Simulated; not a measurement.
Results of a calculation; reference values are marked as such.
Ionisation of the radium ion Ra2+, [Rn], to Ra3+, [Hg] 6p5, under several functionals. Scalar-relativistic Kohn-Sham, spin-polarised, spherical densities, finite nucleus; open shells are filled with parallel spins first (spin-orbit coupling, left out, can overturn this in heavy ions); a radial shooting solver on a logarithmic mesh with Libxc functionals.

| functional | E(Ra2+) (hartree) | Exc (hartree) | IE (eV) | -e(HOMO) (eV) | <r> HOMO (bohr) | IE error (eV) |
|---|---|---|---|---|---|---|
| exchange-only LDA | -24940.4179 | -413.8770 | 32.361 | 27.452 | 2.071 | +1.361 |
| B86b exchange with PBE correlation | -24963.9876 | -437.4336 | 33.612 | 28.679 | 2.060 | +2.612 |
| HCTH/407 | -24975.7389 | -449.6594 | 33.853 | 28.943 | 2.049 | +2.853 |
| LDA (Slater exchange, Perdew-Zunger correlation) | -24949.6382 | -423.1716 | 33.865 | 28.871 | 2.059 | +2.865 |
| Wu-Cohen GGA | -24960.8714 | -434.3239 | 33.664 | 28.710 | 2.057 | +2.664 |
| LDA (Slater exchange, Perdew-Wang correlation) | -24949.6265 | -423.1598 | 33.855 | 28.870 | 2.059 | +2.855 |
| PW91 | -24964.4859 | -437.9319 | 33.667 | 28.727 | 2.060 | +2.667 |
| PBE | -24962.3763 | -435.8296 | 33.593 | 28.664 | 2.060 | +2.593 |
| RPBE | -24963.0340 | -436.4955 | 33.537 | 28.621 | 2.060 | +2.537 |
| exchange-only PBE | -24957.0134 | -430.4081 | 32.383 | 27.501 | 2.076 | +1.383 |
| SCAN | -24966.2209 | -437.5169 | 33.971 | 29.145 | 2.053 | +2.971 |

NIST Atomic Spectra Database: 31 eV (theoretical). Closest: exchange-only LDA. The Delta-SCF values span 1.61 eV, the total energies 35.32 hartree. The highest occupied level is 6p. Open shells are spherical and high-spin; term and fine-structure splittings are not resolved. Spin-orbit splitting is averaged out at the scalar-relativistic level.

Run times: 22 timed runs behind this needed 0.36 to 0.48 s of wall time each (median 0.39 s), on one thread (processor not recorded).
